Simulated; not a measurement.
Single points on Ag(NCMe)Cl (C2H3AgClN).

```yaml
crystal:
  periodic: [false, false, false]
  atoms:
    - {symbol: Ag, position_ang: [-0.007317, 0.012605, -2.840502]}
    - {symbol: C, position_ang: [-0.000934, -0.000663, 0.366299]}
    - {symbol: C, position_ang: [0.004277, -0.007754, 1.812463]}
    - {symbol: Cl, position_ang: [-0.008289, 0.019167, -5.112152]}
    - {symbol: N, position_ang: [-0.004762, 0.005438, -0.792915]}
    - {symbol: H, position_ang: [0.266632, 0.990908, 2.192839]}
    - {symbol: H, position_ang: [0.741648, -0.735820, 2.182673]}
    - {symbol: H, position_ang: [-0.991256, -0.283880, 2.191284]}
basis:
  gaussian: {orbitals: def2-TZVP, initial_orbitals: start.molden}
hamiltonian: {xc: {name: B3LYP}, dispersion: d4}
scf: {omitted_lower_state_checks: [starts]}
output: {orbitals: {seedname: orbitals}}
```

The file start.molden holds the orbitals of an earlier run on this structure, at another level or in another basis.

```sh
$ dft run in.yaml --threads 2 --pin off --events-out ev --progress --plain --max-ram 4352MiB
```

Shortened log:

```
Functional definition: B3LYP
1268 factors; their error is unknown
mean field evaluation 1: about -20140.4971 eV, gradient 7.7e0 eV
mean field evaluation 2: about -20140.5669 eV, gradient 6.4e-2 eV
mean field evaluation 4: about -20140.6146 eV, gradient 1.5e-4 eV
mean field -20140.61460760 eV, -740.1539350304 hartree, gradient 2.1e-5 eV, S^2 0.000000; 0 other end points of the search recorded, 0 dependent functions left out
reference -20140.61489058 eV, -740.1539454297 hartree; 29, 29 occupied and 159, 159 virtual orbitals, 1268 factors
Total energy: -20140.88355710 eV, -740.1638187423 hartree
Checks for a lower state left out: starts
```

It took 2.1 s on 2 threads of Intel Xeon 6975P-C on a shared host.

As the first input, with `hamiltonian: {xc: {name: B97M-V}}` (abridged; 5.5 s):

```
Functional definition: B97M-V
mean field -20134.96815348 eV, -739.9464316688 hartree, gradient 2.8e-5 eV, S^2 0.000000
Total energy: -20134.96822839 eV, -739.9464344218 hartree
Checks for a lower state left out: starts
```

The first input with `gaussian: {orbitals: STO-3G}`, `hamiltonian: {xc: hf}` (abridged; 0.35 s):

```
Functional definition: HF
mean field -155962.51379568 eV, -5731.5166668023 hartree, gradient 2.4e-5 eV, S^2 0.000000
Total energy: -155962.51379568 eV, -5731.5166668023 hartree
Checks for a lower state left out: starts
```

The first input with `hamiltonian: {xc: r2scan, dispersion: d4}` (abridged; 2.8 s):

```
Functional definition: r2SCAN
mean field -20137.10452071 eV, -740.0249417164 hartree, gradient 1.2e-5 eV, S^2 0.000000
Total energy: -20137.14551743 eV, -740.0264483181 hartree
Checks for a lower state left out: starts
```

As the first input, with `gaussian: {orbitals: def2-SVP, initial_orbitals: start.molden}`, `hamiltonian: {xc: pbe0, dispersion: d4}` (abridged; 1.4 s):

```
Functional definition: PBE0
mean field -20120.66114276 eV, -739.4206587223 hartree, gradient 3.8e-5 eV, S^2 0.000000
Total energy: -20120.80196431 eV, -739.4258338191 hartree
Checks for a lower state left out: starts
```

As the first input, with `gaussian: {orbitals: def2-SVP, initial_orbitals: start.molden}`, `correlation: {method: ccsd_t}` and without the key `hamiltonian` (abridged; 11 s):

```
Functional definition: HF
mean field -20063.69559961 eV, -737.3272136243 hartree, gradient 3.1e-6 eV, S^2 0.000000
8 core orbitals not correlated: weight in the atoms' cores, before any rotation towards them, 1.000 or more for the frozen orbitals, at most 0.000 for the correlated occupied ones
second order -24.75684822 eV of doubles, -0.00000000 eV of singles
cycle   1  -24.25871337 eV  change    5.0e-1 eV  update   1.5e-1
cycle   2  -24.93516509 eV  change   -6.8e-1 eV  update   4.8e-2
cycle   3  -25.11774862 eV  change   -1.8e-1 eV  update   3.0e-2
cycle   4  -25.12432841 eV  change   -6.6e-3 eV  update   1.0e-2
cycle   5  -25.11504477 eV  change    9.3e-3 eV  update   4.7e-3
cycle   6  -25.11771939 eV  change   -2.7e-3 eV  update   1.7e-3
cycle   7  -25.11798062 eV  change   -2.6e-4 eV  update   6.4e-4
cycle   8  -25.11748688 eV  change    4.9e-4 eV  update   2.9e-4
cycle   9  -25.11737500 eV  change    1.1e-4 eV  update   1.2e-4
cycle  10  -25.11746427 eV  change   -8.9e-5 eV  update   4.8e-5
cycle  11  -25.11738279 eV  change    8.1e-5 eV  update   2.3e-5
cycle  12  -25.11737652 eV  change    6.3e-6 eV  update   9.2e-6
perturbative correction -0.83854667 eV, -0.0308160218 hartree
Total energy: -20089.65152280 eV, -738.2810762080 hartree
Checks for a lower state left out: starts
```

The first input with `hamiltonian: {xc: {name: revPBE}, dispersion: d4}` (abridged; 1.5 s):

```
Functional definition: revPBE
mean field -20136.93815800 eV, -740.0188279995 hartree, gradient 1.3e-5 eV, S^2 0.000000
Total energy: -20137.42809807 eV, -740.0368329652 hartree
Checks for a lower state left out: starts
```

Geometry: r2SCAN-D4/def2-SVP.

In the def2 sets Ag takes a core potential, while STO-3G treats all electrons; there is no spin–orbit coupling. B3LYP takes the VWN-RPA correlation. Correlated methods freeze 8 core orbitals; core or outer-core shells of Ag are correlated, in sets that lack core-valence functions.
